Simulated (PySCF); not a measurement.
Al(F)(Cl)2(OH2) (AlCl₂FH₂O), SMILES O.[F][Al]([Cl])[Cl] (of its parts, which are bonded in the computed structure), neutral, multiplicity 1.

The structure is a stationary point at ωB97X-D3(BJ)/def2-SVP.

Two levels are set side by side: TDA-PBE/def2-SVPD (PySCF) and TDA-ωB97X/def2-SVPD (PySCF). Vertical, same geometry. The lowest singlet is HOMO→LUMO 100 % with PBE and HOMO→LUMO 72 % with the other functional; states are paired by order. Differences are taken from unrounded values.

```
quantity                               TDA-ωB97X
-------------------------------------  ---------
lowest singlet excitation (eV)              7.89
lowest triplet excitation (TDA) (eV)        7.69
first bright state (f over 0.05) (eV)       8.41
its oscillator strength                     0.12
```

Question: What does TDA-PBE give, and how far is it from TDA-ωB97X? (An estimate is asked for; the answer gives what the named calculation found.)

Answer: 
```csv
quantity,TDA-PBE,TDA-PBE minus TDA-ωB97X
lowest singlet excitation (eV),5.58,-2.31
lowest triplet excitation (TDA) (eV),5.53,-2.16
first bright state (f over 0.05) (eV),6.24,-2.17
its oscillator strength,0.08,-0.05
```

Functionals without exact exchange tend to place singlet excitations lower, as here. Differences between two approximate levels are no errors against the true value.

Rough cost on one machine, each run with all the roots and properties that it gave: TDA-ωB97X against TDA-PBE about 5 times.
